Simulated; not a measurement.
Two members of one family (Series CuX(NH3)), computed with an electronic-structure code in the gas phase. The two geometries come from different levels. A negative affinity means that the extra electron isn't bound at that geometry and level; within about 0.2 eV of zero the sign isn't settled. Binding counts from free atoms in the multiplicity of their measured ground term, without zero-point energy. Names give formal oxidation states. A dash marks a value that wasn't run or was left out as unsound. The structures are stationary points that may keep the symmetry of their start. Remarks come from the PBE and PBE0 runs and from stability tests at other levels; not every state was tested. A HOMO above zero means that the electron is unbound at that level and held by the basis, or that self-interaction error raises the level; the energy of removing that electron tells which.

First: Cu(NH3)(CN) (singlet, charge 0, r2SCAN-D4/def2-SVP geometry).

```xyz
7

Cu    0.0666   -0.1952    0.5495
N    -0.1541    0.4495   -1.2660
H     0.1901   -0.2195   -1.9607
H     0.3505    1.3258   -1.4319
H    -1.1344    0.6310   -1.4978
C     0.2742   -0.8010    2.2553
N     0.4071   -1.1906    3.3517
```

```json
{"level": "PBE-D4/def2-TZVPD", "HOMO (eV)": "-5.85", "LUMO (eV)": "-2.08", "gap (eV)": "3.77", "vertical EA (eV)": "0.29", "binding per atom (eV)": "3.98"}
{"level": "revPBE-D4/def2-TZVP", "HOMO (eV)": "-5.70", "LUMO (eV)": "-1.80", "gap (eV)": "3.90", "vertical EA (eV)": "–", "binding per atom (eV)": "3.84"}
{"level": "PBE0-D4/def2-SVP", "HOMO (eV)": "-6.80", "LUMO (eV)": "-0.65", "gap (eV)": "6.15", "vertical EA (eV)": "–", "binding per atom (eV)": "3.86"}
{"level": "PBE0-D4/def2-TZVP", "HOMO (eV)": "-7.17", "LUMO (eV)": "-1.04", "gap (eV)": "6.14", "vertical EA (eV)": "–", "binding per atom (eV)": "3.80"}
{"level": "PBE0-D4/def2-TZVPD", "HOMO (eV)": "-7.21", "LUMO (eV)": "-1.36", "gap (eV)": "5.85", "vertical EA (eV)": "0.19", "binding per atom (eV)": "3.80"}
```

Metal–donor distances: 1 × N 1.94 Å, 1 × C 1.82 Å. Remarks: HOMO above zero (-1 doublet).

Second: Cu(NH3)(OH) (singlet, charge 0, r2SCAN-D4/def2-TZVP geometry).

| atom | x (Å) | y (Å) | z (Å) |
| --- | --- | --- | --- |
| Cu1 | -0.363 | -0.548 | 0.218 |
| N2 | 0.606 | 1.048 | -0.173 |
| H3 | 0.559 | 1.701 | 0.607 |
| H4 | 0.233 | 1.525 | -0.990 |
| H5 | 1.590 | 0.859 | -0.352 |
| O6 | -1.284 | -1.979 | 0.709 |
| H7 | -1.340 | -2.606 | -0.020 |

Question: Estimate the same table for the second.

Answer: 
| level | HOMO (eV) | LUMO (eV) | gap (eV) | vertical EA (eV) | binding per atom (eV) |
| --- | --- | --- | --- | --- | --- |
| PBE-D4/def2-TZVPD | -4.30 | -1.64 | 2.65 | -0.16 | 3.28 |
| revPBE-D4/def2-TZVP | -3.95 | -1.28 | 2.67 | – | 3.15 |
| PBE0-D4/def2-SVP | -4.98 | -0.19 | 4.78 | – | 3.15 |
| PBE0-D4/def2-TZVP | -5.63 | -0.53 | 5.11 | – | 3.13 |
| PBE0-D4/def2-TZVPD | -5.84 | -0.94 | 4.91 | -0.26 | 3.15 |

Metal–donor distances: 1 × N 1.91 Å, 1 × O 1.77 Å. Remarks: HOMO above zero (-1 doublet).

Wall-clock times with 7 atoms in the input: PBE0-D4/def2-SVP single point (2 runs), 0.55 to 0.85 s each; revPBE-D4/def2-TZVP single point (2 runs), 0.65 to 1.1 s each; PBE-D4/def2-TZVPD single point (4 runs), 0.85 to 6.5 s each; PBE0-D4/def2-TZVPD single point (4 runs), 1.1 to 12 s each; PBE0-D4/def2-TZVP single point (6 runs), 0.8 to 7.5 s each; r2SCAN-D4/def2-TZVP relaxation, 4.5 s; r2SCAN-D4/def2-SVP relaxation, 9 s. They ran on 4 threads of AMD EPYC 9B14 or Arm Neoverse V2. Launch command: `dft run in.yaml --threads 4 --pin off --events-out ev --progress --plain --max-ram 3916MiB`. This isn't a like-for-like benchmark. The hosts were shared, and the program was a development build.
